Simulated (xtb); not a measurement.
C3H6NO, charge +1, triplet, at a GFN2-xTB geometry of the parent state (a state made from the parent by changing its charge; the spin is typed, not shown lowest); GFN2-xTB in xtb.

xtb was given this input:
```
$ xtb mol.xyz --gfn 2 --chrg 1 --uhf 2 --json

# file mol.xyz
11

C      1.94992497     0.12508744     0.17086557
N      0.61912126    -0.05539129     0.57973549
C     -0.48555489    -0.01749503    -0.11971086
C     -1.77260668    -0.24873448     0.61384583
O     -0.39588964     0.20469054    -1.33445799
H      2.12504463     1.12465054    -0.24197098
H      2.55930344     0.02011811     1.07335098
H      2.27051039    -0.63986252    -0.54495631
H     -2.28928377    -1.09871150     0.17332625
H     -2.41003435     0.62605013     0.50376354
H     -1.57285235    -0.43517756     1.66399865
```

**Question.** Write the output that xtb gives for this input, abridged.

**Answer.** 
```
   ID    Z sym.   atoms
    1    6 C      1, 3, 4
    2    7 N      2
    3    8 O      5
    4    1 H      6-11

           -------------------------------------------------
          |                Calculation Setup                |
           -------------------------------------------------

           -------------------------------------------------
          |                 G F N 2 - x T B                 |
           -------------------------------------------------

          ...................................................
          :                      SETUP                      :
          :.................................................:
          :  # basis functions                  26          :
          :  # atomic orbitals                  26          :
          :  # shells                           16          :
          :  # electrons                        28          :
          :  max. iterations                   250          :
          :  Hamiltonian                  GFN2-xTB          :
          :  restarted?                      false          :
          :  GBSA solvation                  false          :
          :  PC potential                    false          :
          :  electronic temp.          300.0000000     K    :
          :  accuracy                    1.0000000          :
          :  -> integral cutoff          0.2500000E+02      :
          :  -> integral neglect         0.1000000E-07      :
          :  -> SCF convergence          0.1000000E-05 Eh   :
          :  -> wf. convergence          0.1000000E-03 e    :
          :  Broyden damping             0.4000000          :
          :  net charge                          1          :
          :  unpaired electrons                  2          :
          ...................................................

 iter      E             dE          RMSdq      gap      omega  full diag
   1    -15.9211255 -0.159211E+02  0.484E+00    4.65       0.0  T
   2    -15.8686585  0.524671E-01  0.438E+00    4.85       1.0  T
   3    -16.0180601 -0.149402E+00  0.255E+00    4.91       1.0  T
   4    -16.0590986 -0.410385E-01  0.110E+00    5.22       1.0  T
   5    -16.0616596 -0.256094E-02  0.307E-01    5.12       1.0  T
   6    -16.0616686 -0.898373E-05  0.166E-01    5.13       1.0  T
   7    -16.0614060  0.262557E-03  0.233E-01    5.16       1.0  T
   8    -16.0619988 -0.592793E-03  0.465E-02    5.14       1.0  T
   9    -16.0620108 -0.119695E-04  0.263E-02    5.14       1.1  T
  10    -16.0620148 -0.401362E-05  0.164E-02    5.14       1.8  T
  11    -16.0620175 -0.272286E-05  0.330E-03    5.14       9.1  T
  12    -16.0620176 -0.934113E-07  0.736E-04    5.14      40.9  T
  13    -16.0620176 -0.126017E-08  0.497E-04    5.14      60.7  T

   *** convergence criteria satisfied after 13 iterations ***

 transition dipole moment (au) for excitation:          14          15
     X       Y       Z
   0.0181  -0.0764  -0.0052  total (au/Debye):    0.079   0.200
 dE (eV)             :    0.362
 oscillator strength :  0.77584E-04

         :::::::::::::::::::::::::::::::::::::::::::::::::::::
         ::                     SUMMARY                     ::
         :::::::::::::::::::::::::::::::::::::::::::::::::::::
         :: total energy             -15.867546302604 Eh    ::
         :: gradient norm              0.108411508505 Eh/a0 ::
         :: HOMO-LUMO gap              5.141659329665 eV    ::
         ::.................................................::
         :: SCC energy               -16.062015288475 Eh    ::
         :: -> isotropic ES            0.120740146483 Eh    ::
         :: -> anisotropic ES         -0.012888615983 Eh    ::
         :: -> anisotropic XC          0.010011103271 Eh    ::
         :: -> dispersion             -0.004045369436 Eh    ::
         :: repulsion energy           0.194468985871 Eh    ::
         :: add. restraining           0.000000000000 Eh    ::
[...]
        14        1.0599           -0.6520010             -17.7418
        15        1.0000           -0.6386926             -17.3797 (HOMO)
        16                         -0.4497401             -12.2381 (LUMO)
        17                         -0.1784349              -4.8555
        18                         -0.0714277              -1.9436
        19                         -0.0498569              -1.3567
        20                         -0.0343410              -0.9345
        21                         -0.0174632              -0.4752
        22                         -0.0138428              -0.3767
        23                          0.0284161               0.7732
        24                          0.0304523               0.8286
        25                          0.2097362               5.7072
        26                          0.3321572               9.0385
      -------------------------------------------------------------
                  HL-Gap            0.1889525 Eh            5.1417 eV
             Fermi-level           -0.5994166 Eh          -16.3110 eV

     #   Z          covCN         q      C6AA      α(0)
     1   6 C        3.688    -0.062    21.888     6.696
     2   7 N        1.834     0.005    21.865     6.929
     3   6 C        2.750     0.309    21.760     7.638
     4   6 C        3.758    -0.153    23.513     6.913
     5   8 O        0.864    -0.195    17.978     5.685
     6   1 H        0.924     0.216     1.020     1.580
     7   1 H        0.924     0.200     1.099     1.639
     8   1 H        0.924     0.217     1.016     1.576
     9   1 H        0.925     0.165     1.296     1.780
    10   1 H        0.925     0.166     1.291     1.777
    11   1 H        0.925     0.132     1.517     1.926

 Mol. C6AA /au·bohr⁶  :        876.970369
 Mol. C8AA /au·bohr⁸  :      19570.675656
 Mol. α(0) /au        :         44.139937

Wiberg/Mayer (AO) data.
largest (>0.10) Wiberg bond orders for each atom

 ---------------------------------------------------------------------------
     #   Z sym  total        # sym  WBO       # sym  WBO       # sym  WBO
 ---------------------------------------------------------------------------
     1   6 C    3.928 --     2 N    1.299     7 H    0.866     6 H    0.821
                             8 H    0.819
     2   7 N    3.086 --     1 C    1.299     3 C    1.230     5 O    0.319
     3   6 C    3.905 --     5 O    1.600     2 N    1.230     4 C    1.007
     4   6 C    3.933 --     3 C    1.007    11 H    0.957     9 H    0.898
                            10 H    0.896
     5   8 O    2.227 --     3 C    1.600     2 N    0.319
     6   1 H    0.932 --     1 C    0.821
     7   1 H    0.955 --     1 C    0.866
     8   1 H    0.931 --     1 C    0.819
     9   1 H    0.969 --     4 C    0.898
    10   1 H    0.969 --     4 C    0.896
    11   1 H    0.978 --     4 C    0.957
 ---------------------------------------------------------------------------

Topologies differ in total number of bonds
Writing topology from bond orders to xtbtopo.mol

molecular dipole:
                 x           y           z       tot (Debye)
 q only:        1.060      -0.080       0.940
   full:        1.135      -0.058       0.859       3.622
molecular quadrupole (traceless):
                xx          xy          yy          xz          yz          zz
 q only:       15.750       2.156      -7.039      -2.039       0.117      -8.710
  q+dip:       15.617       2.028      -5.992      -1.903       0.493      -9.625
   full:       15.448       1.966      -5.391      -1.898       0.684     -10.057

           -------------------------------------------------
          | TOTAL ENERGY              -15.867546302604 Eh   |
          | GRADIENT NORM               0.108411508505 Eh/α |
          | HOMO-LUMO GAP               5.141659329665 eV   |
           -------------------------------------------------

normal termination of xtb
```
